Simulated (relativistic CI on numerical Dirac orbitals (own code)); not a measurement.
**Pa²⁷⁺: computed level list**

Method of calculation: Dirac-Coulomb-Breit CI, KLI orbitals optimised for each configuration, a model potential for QED, unscaled Slater integrals (own radial code, finite nucleus).

CI space (outside the closed core [Kr] 4d10): 4f¹⁴5s²5p², 4f¹⁴5s5p³, 4f¹⁴5s²5p5d, 4f¹⁴5p⁴, 4f¹⁴5s²5d², 4f¹⁴5s5p²5d, 4f¹⁴5s²5p5f, 4f¹²5s²5p⁴, 4f¹⁴5p²5d², 4f¹³5s²5p³, 4f¹⁴5s5p²5f, 4f¹⁴5s²5p5g, 4f¹⁴5s²5f², 4f¹³5s5p⁴, 4f¹⁴5p³5d, 4f¹⁴5s5p5d². Levels of other configurations are missing.

The lowest level is 4f¹⁴5s²5p² ³P0, with 70 % of that term; Hund's rules for 4f¹⁴5s²5p² give ³P with J = 0, in agreement.

```tsv
No.	Configuration	Term	J	E (cm⁻¹)	%	Landé g	Lifetime (s)
1	4f¹⁴5s²5p²	³P	0	0	70		
2	4f¹⁴5s²5p²	³P	1	489445	99	1.499	7.18e-07
3	4f¹⁴5s²5p²	¹D	2	510945	63	1.179	7.04e-06
4	5s5p³(2P°)	³P°	2	1002404	45	1.567	5.82e-11
5	4f¹⁴5s²5p²	³P	2	1017332	63	1.317	3.67e-07
6	4f¹⁴5s²5p²	¹S	0	1064391	69		2.92e-07
7	5s5p³(2D°)	³D°	1	1078215	36	1.066	3.45e-12
8	4f¹⁴5s²5p5d	³F°	2	1305073	73	0.766	8.07e-11
9	4f¹⁴5s²5p5d	³D°	1	1394966	51	0.867	7.35e-13
10	4f¹⁴5s²5p5d	³P°	2	1419579	26	1.425	1.23e-11
11	4f¹⁴5s²5p5d	³F°	3	1435927	44	1.158	8.21e-12
12	5s5p³(2D°)	³D°	2	1503023	38	1.396	2.44e-12
13	5s5p³(2D°)	³D°	3	1532148	81	1.283	4.61e-12
14	5s5p³(2P°)	³P°	0	1550006	96		5.18e-12
15	5s5p³(2P°)	³P°	1	1588029	47	1.282	2.83e-12
16	5s5p³(2D°)	¹D°	2	1600754	69	1.100	1.80e-12
17	5s5p³(4S°)	³S°	1	1608758	39	1.362	1.38e-12
18	5s5p²(3P)<4P>5d	⁵F	1	1828398	44	0.421	2.13e-11
19	5s5p²(1S)<2S>5d	³D	2	1843784	28	1.162	2.19e-11
20	4f¹⁴5s²5p5d	³D°	2	1874125	48	1.044	8.44e-13
21	4f¹⁴5s²5p5d	³P°	1	1881887	56	1.135	9.76e-13
22	4f¹⁴5s²5p5d	³P°	0	1884518	96		1.02e-12
23	4f¹⁴5s²5p5d	³F°	3	1886057	41	1.123	1.02e-12
24	4f¹⁴5s²5p5d	³F°	4	1916902	99	1.248	7.70e-07
25	4f¹⁴5s²5p5d	³P°	2	1926520	39	1.296	1.50e-11
26	4f¹³5p³(2P°)	³G	5	1948883	52	1.207	
27	5s5p²(1S)<2S>5d	³D	3	1951494	25	1.323	5.26e-12
28	4f¹³5p³(2P°)	³D	2	1951900	31	1.054	1.25e-10
29	4f¹³5p³(4S°)	³F	3	1963484	30	1.176	2.46e-11
30	4f¹³5p³(2P°)	³F	4	1971961	50	1.187	1.10e-07
31	5s5p²(3P)<4P>5d	³F	2	1987005	25	1.065	5.26e-12
32	4f¹⁴5s²5p5d	³D°	3	2015870	52	1.178	1.39e-12
33	4f¹⁴5s²5p5d	¹P°	1	2024457	61	1.106	2.52e-12
34	4f¹³5p³(2P°)	³D	1	2026611	60	0.466	2.00e-08
35	4f¹³5p³(2P°)	³G	4	2041286	26	1.045	9.89e-08
36	4f¹³5p³(2P°)	³F	2	2049261	50	0.858	7.60e-09
37	4f¹³5p³(2P°)	³F	3	2057158	34	1.001	1.64e-08
38	5s5p³(2P°)	³P°	2	2089167	42	1.391	1.50e-12
39	4f¹⁴5p⁴	³P	2	2124437	53	1.249	1.90e-12
40	4f¹⁴5p⁴	¹S	0	2151943	55		2.46e-12
41	5s5p³(2P°)	¹P°	1	2156027	37	1.168	9.30e-13
42	5s5p²(3P)<4P>5d	⁵D	0	2271736	85		2.64e-11
43	5s5p²(3P)<4P>5d	⁵D	1	2274420	56	1.179	2.67e-11
44	5s5p²(3P)<4P>5d	⁵F	2	2277415	44	1.103	8.75e-12
45	5s5p²(3P)<4P>5d	⁵F	3	2288556	47	1.144	2.09e-11
```

Energies count from the lowest computed level; ° marks odd parity; lifetimes are radiative, by E1, M1, E2, M2 decay to levels of this space only; some are left blank where a channel outside the calculation adds to the decay or the decay crosses a small, uncertain gap. Percentages are summed over parent terms; the parents shown are those of the largest component, closed shells are left out there, and <> holds an intermediate term.

The mean weight of the leading LS term, summed over parents, in these 45 levels is 53 %, and that of the leading jj configuration (from the same eigenvectors) 91 %, so jj coupling describes them better and the LS labels are nominal.

At this charge energies of transitions that change n are usually good to better than 1 %, and those within a shell (Δn = 0) to a few per cent.

LS names give the leading component of a level, which can be under half, so a name can repeat, a term be missing and a line seem to break the LS rules.

The calculation behind this took 1.6 s (wall time) on one thread (processor not recorded).
